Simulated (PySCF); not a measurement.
Cl$_{3}$Ge, charge +1, singlet, at a GFN2-xTB geometry (a state made from the parent by changing its charge). Base run: B3LYP/3-21G (PySCF).

The PySCF input:
```python
from pyscf import gto, scf, dft

mol = gto.Mole()
mol.atom = '''
    Cl   -1.507441   -1.400475    0.054733
    Ge    0.000000   -0.000000   -0.000000
    Cl   -0.459929    2.005586   -0.052903
    Cl    1.967370   -0.605110   -0.001830
'''
mol.basis = '3-21g'
mol.charge = 1
mol.spin = 0
mol.verbose = 5
mol.build()

mf = dft.RKS(mol)
mf.xc = 'b3lyp'
mf.kernel()
mf.analyze()
```

Each row names what was changed in the base input (with any setting that the change needs).

| change | basis functions | E (Eh) | HOMO (eV) | HOMO-LUMO gap (eV) |
|---|---|---|---|---|
| base | 61 | -3440.72705 | -15.55 | 5.70 |
| basis = x2c-TZVPall; relativity = spin-free X2C; nucleus = Gaussian (with mol.nucmod = 'G') | 159 | -3483.57539 | -15.11 | 5.77 |
| basis = cc-pVDZ-DK; relativity = spin-free X2C; nucleus = Gaussian (with mol.nucmod = 'G') | 81 | -3483.43791 | -15.10 | 5.67 |
| basis = x2c-TZVPall; relativity = spin-free X2C | 159 | -3483.58800 | -15.11 | 5.77 |
| basis = cc-pVDZ-DK; relativity = spin-free X2C | 81 | -3483.45095 | -15.10 | 5.67 |
| basis = cc-pVDZ-DK; relativity = none | 81 | -3444.56932 | -15.13 | 5.98 |
| basis = x2c-TZVPall; relativity = none | 159 | -3447.29012 | -15.12 | 6.06 |
| basis = x2c-SVPall; relativity = spin-free X2C; nucleus = Gaussian (with mol.nucmod = 'G') | 86 | -3482.67397 | -15.09 | 5.72 |
| basis = x2c-SVPall; relativity = none | 86 | -3447.74566 | -15.12 | 6.10 |
| basis = x2c-SVPall; relativity = spin-free X2C | 86 | -3482.68557 | -15.09 | 5.72 |

Absolute energies of different levels of theory aren't comparable as measures of quality.

Basis sets contracted for a relativistic Hamiltonian are a mismatch without it, so the rows without relativity aren't non-relativistic limits. No row has spin-orbit coupling; sets with core potentials leave out the core electrons.
